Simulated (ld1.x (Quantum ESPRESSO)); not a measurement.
How hard is this Br (Z = 35) TM potential?

* Element: Br
* Generator: ld1.x (Quantum ESPRESSO) 7.5
* Type: norm-conserving Troullier–Martins (Kleinman–Bylander form)
* Functional: LDA (PZ)
* Relativity: scalar-relativistic
* Frozen core: [Ne]
* Valence charge: 25
* Reference configuration: 3s2 3p6 3d10 4s1.75 4p5.25
* Partial waves: 3s (bound): rc 0.60 bohr; 3p (bound): rc 0.50 bohr; 3d (bound): rc 0.80 bohr
* Local potential: all-electron potential smoothed inside 0.70 bohr (lloc = -1)
* Core correction: Bessel-smoothed model core inside 0.50 bohr

Occupied shells without a wave of their own: 4p, 4s. They enter only through the test configuration that unscreens the potential, and ld1.x also counts them in the model core charge.

The pseudo-atom Hamiltonian at the reference potential is diagonalised in spherical Bessel functions j_l(qr) that vanish at 20 bohr, with q² up to the cutoff. All-electron valence levels (Ry): 3s -17.4628, 4s -1.5086, 3p -12.7597, 4p -0.5996, 3d -4.9529.

Task: How do the lowest levels (Ry) of each channel move with the cutoff, and are there ghosts?

Result:

```
cutoff (Ry)      s #1     s #2     s #3      p #1     p #2    p #3     d #1    d #2    f #1  Σ f·Δε (mRy)
          8  -11.2532  -0.5572   0.0142   -2.4157   0.0009  0.0782   0.0708  0.1438  0.1184      129543.1
         15  -14.3524  -0.9545  -0.0042   -4.8702  -0.0716  0.0571   0.0667  0.1183  0.1184      107500.9
         25  -15.8148  -1.2795  -0.0206   -7.4810  -0.1899  0.0469  -0.0022  0.0797  0.1184       87031.5
         35  -16.0026  -1.3759  -0.0261   -9.4528  -0.3090  0.0417  -0.1809  0.0756  0.1184       72244.1
         50  -16.0740  -1.3860  -0.0267  -11.1502  -0.4370  0.0377  -0.5356  0.0742  0.1184       57680.7
         70  -16.4322  -1.4098  -0.0278  -12.2285  -0.5373  0.0351  -1.0145  0.0735  0.1184       45137.0
        100  -16.9816  -1.4669  -0.0307  -12.6881  -0.5901  0.0338  -1.8239  0.0730  0.1184       32809.5
        140  -17.3411  -1.5103  -0.0330  -12.7286  -0.5966  0.0336  -3.0841  0.0725  0.1184       19135.4
        180  -17.4048  -1.5182  -0.0334  -12.7331  -0.5968  0.0336  -4.0719  0.0722  0.1184        9087.9
        260  -17.4164  -1.5202  -0.0335  -12.7545  -0.5985  0.0336  -4.8546  0.0720  0.1184        1097.5
        400  -17.4591  -1.5277  -0.0339  -12.7582  -0.5988  0.0336  -4.9521  0.0720  0.1184           0.0
```

Result: no extra level below or beside the all-electron valence levels (s, p, d, f tested); 10 mRy is reached at over 300 Ry and 1 mRy at over 300 Ry.

ld1.x takes every shell without a wave as core, so the model core holds the 4p, 4s electrons as well and exchange and correlation see them twice. This cancels in the reference configuration, but the file is broken for other ones, and its errors say nothing about a proper core correction. Its largest configuration-test error is -387 meV.

Time and hardware: the run behind this took 1.9 s on one thread (processor not recorded).
